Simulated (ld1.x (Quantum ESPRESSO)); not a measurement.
# Pseudopotential generation for Pu: ultrasoft, PBE, scalar-relativistic.

The input file (ld1.x (Quantum ESPRESSO) 7.5):

```
&input
   title='Pu', zed=94., rel=1, dft='PBE', iswitch=3,
   config='[Rn] 5f6 6d0 7s2 7p0',
   nld=4, rlderiv=5.05, eminld=-2.0, emaxld=5.0, deld=0.02
 /
 &inputp
   pseudotype=3, tm=.true., lloc=-1, rcloc=3.40,
   nlcc=.true., rcore=1.45,
   file_pseudopw='Pu.UPF', file_wfcaegen='ae.wfc', file_wfcncgen='nc.wfc', file_beta='beta', file_chi='chi', file_wfcusgen='us.wfc'
 /
8
7S  1  0   2.00   0.00  2.75  3.45  0.0
7S  1  0   0.00   0.40  2.75  3.45  0.0
7P  2  1   0.00   0.00  2.85  3.30  0.0
7P  2  1   0.00   0.55  2.85  3.30  0.0
6D  3  2   0.00   0.00  4.05  4.65  0.0
6D  3  2   0.00   3.70  4.05  4.65  0.0
5F  4  3   6.00   0.00  1.40  1.50  0.0
5F  4  3   0.00   3.95  1.40  1.50  0.0
 &test
   configts(1)='5f6 6d0 7s2 7p0'
 /
```

Command:

```bash
ld1.x < Pu.in > Pu.out
```

Resulting log (shortened: banner, matrices, multipoles, cross overlaps and the repeated all-electron block are left out):

```
[... start of the log left out ...]
      Wfc-us  7S rcutus= 3.427  Estimated cut-off energy=     4.87 Ry

      Wfc   7P  rcut= 2.877  Using Troullier-Martins method
      Wfc-us  7P rcutus= 3.260  Estimated cut-off energy=    15.48 Ry

      Wfc   7P  rcut= 2.877  Using Troullier-Martins method
      Wfc-us  7P rcutus= 3.260  Estimated cut-off energy=     6.75 Ry

      Wfc   6D  rcut= 4.082  Using Troullier-Martins method
      Wfc-us  6D rcutus= 4.626  Estimated cut-off energy=     5.42 Ry

      Wfc   6D  rcut= 4.082  Using Troullier-Martins method
      Wfc-us  6D rcutus= 4.626  Estimated cut-off energy=     5.40 Ry

      Wfc   5F  rcut= 1.393  Using Troullier-Martins method
      Wfc-us  5F rcutus= 1.502  Estimated cut-off energy=    69.54 Ry

      Wfc   5F  rcut= 1.393  Using Troullier-Martins method
      Wfc-us  5F rcutus= 1.502  Estimated cut-off energy=   113.36 Ry

       Warning: n=1, l=0 expected 0 nodes, found 1
       Setting wfc to zero for this iteration
       (This warning will only be printed once per wavefunction)

       Zero norm: self consistency problem; state:  3 (l=  0, j=0.0)

     ------------------- End of pseudopotential generation -------------------

     Computing logarithmic derivative in   5.08083

 %%%%%%%%%%%%%%%%%%%%%%%%%%%%%%%%%%%%%%%%%%%%%%%%%%%%%%%%%%%%%%%%%%%%%%%%%%%%%%
     Error in routine chargeps (1):
     negative rho
 %%%%%%%%%%%%%%%%%%%%%%%%%%%%%%%%%%%%%%%%%%%%%%%%%%%%%%%%%%%%%%%%%%%%%%%%%%%%%%

     stopping ...
```

The run stopped because the pseudo-density turned negative during the self-consistent test, most likely because a state had been found with a wrong node count and its wave set to zero before.

The run took about 1.6 s on one core of a shared server CPU.
